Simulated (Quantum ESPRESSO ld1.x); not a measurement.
The numbers below are computed, except where a source is named.
U67+, configuration [Ar] 3d7 (the NIST ground configuration). Level of theory: scalar-relativistic Kohn-Sham, LDA (Slater exchange, Perdew-Zunger correlation), spin-polarised, spherical densities, point nucleus; open shells are filled with parallel spins first (ld1.x of Quantum ESPRESSO 7.5).

Radial electron density D(r) = 4 pi r^2 rho(r):

| r (bohr) | D(r) (e/bohr) | spin D(r) |
|---|---|---|
| 0.001768 | 44.50 | -0.00123 |
| 0.001994 | 50.94 | -0.00139 |
| 0.00223 | 57.52 | -0.00156 |
| 0.002514 | 65.12 | -0.00174 |
| 0.002835 | 73.23 | -0.00194 |
| 0.003171 | 81.16 | -0.00212 |
| 0.003575 | 89.86 | -0.00230 |
| 0.004031 | 98.56 | -0.00247 |
| 0.004545 | 107.0 | -0.00260 |
| 0.005083 | 114.2 | -0.00267 |
| 0.005731 | 121.1 | -0.00265 |
| 0.006462 | 126.5 | -0.00247 |
| 0.007228 | 130.1 | -0.00206 |
| 0.00815 | 132.0 | -0.00117 |
| 0.009189 | 131.8 | 0.000530 |
| 0.01028 | 129.8 | 0.00343 |
| 0.01159 | 126.2 | 0.00902 |
| 0.01307 | 121.8 | 0.0192 |
| 0.01473 | 117.6 | 0.0375 |
| 0.01648 | 115.0 | 0.0673 |
| 0.01858 | 114.8 | 0.122 |
| 0.02095 | 118.3 | 0.217 |
| 0.02343 | 125.3 | 0.362 |
| 0.02642 | 136.2 | 0.615 |
| 0.02978 | 149.0 | 1.02 |
| 0.03331 | 160.5 | 1.60 |
| 0.03756 | 169.3 | 2.52 |
| 0.04235 | 171.8 | 3.86 |
| 0.04775 | 166.4 | 5.72 |
| 0.05341 | 155.0 | 7.99 |
| 0.06022 | 138.8 | 11.0 |
| 0.0679 | 123.3 | 14.5 |
| 0.07594 | 113.9 | 17.9 |
| 0.08562 | 111.7 | 21.2 |
| 0.09654 | 116.8 | 23.8 |
| 0.108 | 123.9 | 24.8 |
| 0.1217 | 127.5 | 24.1 |
| 0.1373 | 121.5 | 21.5 |
| 0.1548 | 104.2 | 17.5 |
| 0.1731 | 80.90 | 13.0 |
| 0.1952 | 54.00 | 8.49 |
| 0.2201 | 30.97 | 4.83 |
| 0.2462 | 15.86 | 2.49 |
| 0.2775 | 6.478 | 1.04 |
| 0.3129 | 2.158 | 0.357 |
| 0.35 | 0.6306 | 0.109 |
| 0.3946 | 0.1324 | 0.0241 |
| 0.445 | 0.02100 | 0.00407 |
| 0.5017 | 0.002435 | 0.000505 |
| 0.5611 | 0.0002379 | 0.0000527 |

D(r) has 3 maxima, at r = 0.00855, 0.0413, 0.121 bohr, and minima at 0.0176, 0.0829 bohr, inside which lie 1.86, 11.06 electrons.

Time and hardware: the calculation behind this needed 0.66 s of wall time on one thread (processor not recorded).
